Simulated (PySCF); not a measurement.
A series of related molecules.

All values: CAM-B3LYP/def2-SVPD (PySCF) at PBE0-D3(BJ)/def2-SVP geometries, gas phase, one conformer each. Core orbitals are frozen in the response; Δα² is half the sum of the squared differences of the principal polarisabilities.

(1) Rank by HOMO–LUMO gap, highest first.
A. `C(C(F)(F)F)#CB(Cl)Cl`
B. `FC(F)C#CC(F)(F)F`
C. `CCC#CC(F)(F)F`
D. `C(CF)#CC(F)(F)F`
E. `C1(CC1)C#CC(F)(F)F`
F. `O=CC#CC(F)(F)F`

(2) Rank by mean static polarisability, highest first.
A. `FC(F)(F)C#CC1CC1`
B. `O=CC#CC(F)(F)F`
C. `FCC#CC(F)(F)F`
D. `CCC#CC(F)(F)F`
E. `FC(F)(F)C#CB(Cl)Cl`
F. `CC(C)C#CC(F)(F)F`

(3) Rank by polarisability anisotropy Δα, highest first.
A. `FC(F)(F)C#CB(Cl)Cl`
B. `FC(F)C#CC(F)(F)F`
C. `O=CC#CC(F)(F)F`
D. `FCC#CC(F)(F)F`
E. `FC(F)(F)C#CC1CC1`
F. `CCC#CC(F)(F)F`

## Answers

(1) B (11.11 eV), C (10.73 eV), D (10.54 eV), E (10.15 eV), A (8.69 eV), F (8.54 eV).

(2) E (11.86 Å³), F (11.16 Å³), A (10.75 Å³), D (9.37 Å³), B (7.94 Å³), C (7.60 Å³).

(3) A (6.75 Å³), E (6.21 Å³), C (5.81 Å³), F (5.14 Å³), D (4.54 Å³), B (4.29 Å³).

All values together:

| SMILES | formula | μ (D) | HOMO (eV) | LUMO (eV) | α (Å³) | Δα (Å³) | electrons | α per electron (Å³) | ΔSCF removal energy (eV) |
| --- | --- | --- | --- | --- | --- | --- | --- | --- | --- |
| FC(F)(F)C#CB(Cl)Cl | C3BCl2F3 | 1.01 | -10.61 | -1.92 | 11.86 | 6.75 | 84 | 0.141 | 11.50 |
| FCC#CC(F)(F)F | C4H2F4 | 2.62 | -10.40 | 0.14 | 7.60 | 4.54 | 62 | 0.123 | 11.47 |
| O=CC#CC(F)(F)F | C4HF3O | 1.99 | -10.34 | -1.80 | 7.94 | 5.81 | 60 | 0.132 | 11.24 |
| CC(C)C#CC(F)(F)F | C6H7F3 | 3.73 | -9.86 | 0.86 | 11.16 | 5.18 | 70 | 0.159 | 10.73 |
| CCC#CC(F)(F)F | C5H5F3 | 3.71 | -9.89 | 0.84 | 9.37 | 5.14 | 62 | 0.151 | 10.86 |
| FC(F)(F)C#CC1CC1 | C6H5F3 | 3.97 | -9.29 | 0.86 | 10.75 | 6.21 | 68 | 0.158 | 10.10 |
| FC(F)C#CC(F)(F)F | C4HF5 | 1.73 | -11.10 | 0.01 | 7.66 | 4.29 | 70 | 0.109 | 12.20 |

Q: By how much does the ΔSCF value exceed −ε(HOMO) over the species that have both?

A: By 0.81 to 1.10 eV, 0.94 eV on average, over 7 species.

Timing: 7 timed runs behind this (TDDFT CAM-B3LYP/def2-SVPD; inputs of 9 to 16 atoms) took 73 s to 6 min of wall time each (median 2.8 min), on one thread of various Arm Neoverse processors. The hosts were shared with other jobs.
